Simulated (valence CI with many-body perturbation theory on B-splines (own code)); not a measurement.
Level structure of Cn C

Calculated by valence CI with perturbative core correlation (CI+MBPT): three valence electrons over a frozen Dirac-Fock core [Ne], a basis of 11 s, 11 p, 10 d, 8 f, 5 g, 2 h functions for each j, with the one-electron correlation potential Σ1, the two-electron term Σ2, the three-electron term Σ3, Breit, model QED; selected CI, second order for the rest, scaled by the run's own slope (own B-spline code, finite nucleus).

No measured spectrum was set against this ion. As an estimate, large intervals hold to a few tenths of a per cent, small ones and those within an open d or f shell to about a per cent. The start configuration was taken from a lighter ion of the sequence.

Levels 46 to 90 of 175, with energies above the lowest level, (3s^2 3p1/2) J=1/2. "Leading %" is the weight of the configuration and term that name the level; weights of strongly mixed levels are sums over their largest components and can fall short, so below about 35 % the name and the second component can differ from the true leading terms, or belong to a minority configuration. In the jj column 3d3/2^4 stands for four electrons in 3d with j = 3/2.

```
No.  Configuration  Term    J  E (× 10³ cm⁻¹)  Leading %   Second component                 Leading jj
 46       3s 3p 3d   4D°  7/2           58704         51  38 % 3s 3p 3d 2F°     3s 3p3/2 3d5/2 (100 %)
 47       3s 3p 3d   2D°  3/2           58788         45  33 % 3s 3p 3d 2P°      3s 3p3/2 3d5/2 (99 %)
 48       3s 3p 3d   2F°  7/2           58996         70  17 % 3s 3p 3d 4D°     3s 3p3/2 3d5/2 (100 %)
 49       3s 3p 3d   2P°  1/2           59091         82   9 % 3s 3p 3d 4D°      3s 3p3/2 3d5/2 (99 %)
 50       3s 3p 3d   2P°  3/2           59244         71  11 % 3s 3p 3d 4P°     3s 3p3/2 3d5/2 (100 %)
 51       3s 3p 3d   2D°  5/2           59268         60  22 % 3s 3p 3d 2F°      3s 3p3/2 3d5/2 (99 %)
 52         3p 3d2   4G°  5/2           59494         49    38 % 3p 3d2 2F°      3p1/2 3d3/2^2 (100 %)
 53         3p 3d2   2P°  1/2           60148         51    35 % 3p 3d2 4D°      3p1/2 3d3/2^2 (100 %)
 54         3p 3d2   2D°  3/2           60180         43    31 % 3p 3d2 4F°      3p1/2 3d3/2^2 (100 %)
 55         3p2 3d    4D  7/2           61194         48     26 % 3p2 3d 4F   3p1/2 3p3/2 3d5/2 (93 %)
 56         3p2 3d    2G  9/2           61235         54     28 % 3p2 3d 4F   3p1/2 3p3/2 3d5/2 (82 %)
 57         3p2 3d    2P  3/2           61345         50     19 % 3p2 3d 4P   3p1/2 3p3/2 3d5/2 (90 %)
 58         3p2 3d    2D  5/2           61366         38     14 % 3p2 3d 2F   3p1/2 3p3/2 3d5/2 (81 %)
 59         3s 3d2    4F  7/2           61468         34     30 % 3p2 3d 2F   3p1/2 3p3/2 3d5/2 (54 %)
 60         3p2 3d    4P  5/2           61566         43     28 % 3p2 3d 2F   3p1/2 3p3/2 3d5/2 (90 %)
 61         3p2 3d    2P  1/2           61675         37     30 % 3p2 3d 2S   3p1/2 3p3/2 3d5/2 (72 %)
 62         3s 3d2    4F  5/2           61692         57     17 % 3s 3d2 4P      3s 3d3/2 3d5/2 (94 %)
 63         3p2 3d    2D  3/2           61759         45     16 % 3p2 3d 4D   3p1/2 3p3/2 3d5/2 (83 %)
 64         3s 3d2    4P  3/2           61791         81      9 % 3s 3d2 2D      3s 3d3/2 3d5/2 (99 %)
 65         3s 3d2    4F  7/2           61795         40     28 % 3s 3d2 2G      3s 3d3/2 3d5/2 (68 %)
 66         3s 3d2    2G  9/2           61978         62     20 % 3s 3d2 4F      3s 3d3/2 3d5/2 (81 %)
 67         3s 3d2    2G  7/2           62083         51     22 % 3s 3d2 2F      3s 3d3/2 3d5/2 (78 %)
 68         3s 3d2    2F  5/2           62086         40     24 % 3s 3d2 4P      3s 3d3/2 3d5/2 (76 %)
 69         3s 3d2    2P  3/2           62207         38     17 % 3s 3d2 2D      3s 3d3/2 3d5/2 (74 %)
 70         3s 3d2    2P  1/2           62320         47     25 % 3s 3d2 4P      3s 3d3/2 3d5/2 (72 %)
 71         3p 3d2   4G°  7/2           64078         52    17 % 3p 3d2 2G°  3p1/2 3d3/2 3d5/2 (100 %)
 72         3p 3d2   2D°  5/2           64120         24    23 % 3p 3d2 4F°  3p1/2 3d3/2 3d5/2 (100 %)
 73         3p 3d2   4D°  3/2           64213         41    18 % 3p 3d2 2D°  3p1/2 3d3/2 3d5/2 (100 %)
 74         3p 3d2   2H°  9/2           64261         57    31 % 3p 3d2 2G°  3p1/2 3d3/2 3d5/2 (100 %)
 75         3p 3d2   4P°  1/2           64266         50    28 % 3p 3d2 4D°  3p1/2 3d3/2 3d5/2 (100 %)
 76         3p 3d2   2D°  5/2           64673         28    17 % 3p 3d2 4D°  3p1/2 3d3/2 3d5/2 (100 %)
 77         3p 3d2   2F°  7/2           64739         51    29 % 3p 3d2 2G°  3p1/2 3d3/2 3d5/2 (100 %)
 78         3p 3d2   2P°  3/2           64830         35    23 % 3p 3d2 4D°  3p1/2 3d3/2 3d5/2 (100 %)
 79         3s 3d2    4F  9/2           66059         76     24 % 3s 3d2 2G         3s 3d5/2^2 (100 %)
 80         3s 3d2    2D  5/2           66284         49     43 % 3s 3d2 4P         3s 3d5/2^2 (100 %)
 81         3s 3d2    2F  7/2           66401         63     20 % 3s 3d2 2G          3s 3d5/2^2 (99 %)
 82         3s 3d2    2D  3/2           66480         45     42 % 3s 3d2 2P          3s 3d5/2^2 (99 %)
 83         3s 3d2    2S  1/2           66725         62     23 % 3s 3d2 4P          3s 3d5/2^2 (99 %)
 84         3p 3d2   4D°  7/2           68809         42    28 % 3p 3d2 2F°      3p1/2 3d5/2^2 (100 %)
 85         3p 3d2   2G°  9/2           68891         38    25 % 3p 3d2 4G°      3p1/2 3d5/2^2 (100 %)
 86         3p 3d2   2P°  3/2           68979         30    24 % 3p 3d2 2D°      3p1/2 3d5/2^2 (100 %)
 87         3p 3d2   2F°  5/2           69024         39    30 % 3p 3d2 2D°      3p1/2 3d5/2^2 (100 %)
 88         3p 3d2   2P°  1/2           69368         70    21 % 3p 3d2 4D°      3p1/2 3d5/2^2 (100 %)
 89         3s2 4s    2S  1/2           73184         99                                3s^2 4s (99 %)
 90         3s2 4p   2P°  1/2           74335         99                             3s^2 4p1/2 (99 %)
```

Timing: the run behind this took 93 s (wall time) on one thread of Intel Xeon Platinum 8259CL (Skylake/Cascade Lake). The host was shared with other jobs.
